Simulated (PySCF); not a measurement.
Work out the structure from these simulated measurements.

Elements present: Al, C, H and O. Monoisotopic mass: 160.1044 u.

* 13C NMR: chemical shifts (computed TMS as zero) by class: 88.0 (1 C), 71.5 (1 C), 58.8 (1 C), 30.8 (2 C), -12.9 (2 C) ppm [GIAO B3LYP/pcSseg-1 (pcSseg-2 on Al)]
* Polarisability: 115.6 au [CAM-B3LYP/def2-SVPD]
* Dipole: 4.59 D [CAM-B3LYP/def2-SVPD]
* XPS: C1s 288.9 (×2), C1s 290.2 (×2), C1s 291.9, C1s 292.4, C1s 293.1, O1s 536.2, O1s 539.9, Al1s 1565.4 eV [ΔSCF SCAN, pcX-2 on the ionised atom, pcseg-1 elsewhere, spin-free X2C]
* Rotational structure: rotational constants A, B, C: 1.439, 0.881, 0.800 GHz [PBE0-D3(BJ)/def2-SVP]
* Triplet: lowest triplet excitation (Tamm–Dancoff): 6.09 eV [TDA CAM-B3LYP/def2-SVPD]

Gas-phase values; electronic properties from PySCF, density fitting. Levels stand in brackets. NMR shifts are as computed; neighbouring signals can stand in another order in a measured spectrum. One conformer (not necessarily the lowest) at the PBE0-D3(BJ)/def2-SVP geometry, without solvent, vibrations or thermal averaging. Each NMR value is the plain mean over a class of atoms that symmetry, rotation or inversion makes alike.

**Question.** Which formula fits the mass and the elements?

**Answer.** C7H17AlO2 (calculated 160.1044). No other formula that holds each of these elements comes within 0.0003 u with a fitting electron parity and a possible valence count.

**Question.** Propose a structure and show how it fits.

**Answer.** 7 carbons fall into 5 classes; from least to most shielded: carbon bonded to C, O and 2 H (88.0 ppm), carbon bonded to 3 C and O (71.5 ppm), carbon bonded to O and 3 H (58.8 ppm), carbon bonded to C and 3 H (30.8 ppm, 2 C), carbon bonded to Al and 3 H (-12.9 ppm, 2 C). The core levels belong to: C1s 288.9 eV, carbon bonded to Al and 3 H; C1s 290.2 eV, carbon bonded to C and 3 H; C1s 291.9 eV, carbon bonded to 3 C and O; C1s 292.4 eV, carbon bonded to C, O and 2 H; C1s 293.1 eV, carbon bonded to O and 3 H; O1s 536.2 eV, oxygen bonded to Al and C; O1s 539.9 eV, oxygen bonded to Al and 2 C; Al1s 1565.4 eV, aluminium bonded to 2 C and 2 O. One atom of each topological class was ionised and stands for its class. The optimised geometry has point group C1 and is an asymmetric top. Structure: `C[O]1CC(C)(C)[O][Al]<-1([CH3])[CH3]` (AlMe2(mmp)). The assignments are read from this structure; whether some other isomer fits the data as well wasn't checked.

Cost: 4 timed runs behind this (inputs of 27 atoms) needed 53 s to 8.3 min of wall time each, on 2 threads of Intel Xeon Platinum 8259CL. Among them: B3LYP/pcSseg-1 Al:pcSseg-2 NMR shielding, 53 s; TDDFT CAM-B3LYP/def2-SVPD, 2.5 min; PBE0-D3(BJ)/def2-SVP geometry optimisation, 8.3 min. Each time covers all that its run computed. The hosts were shared with other jobs.
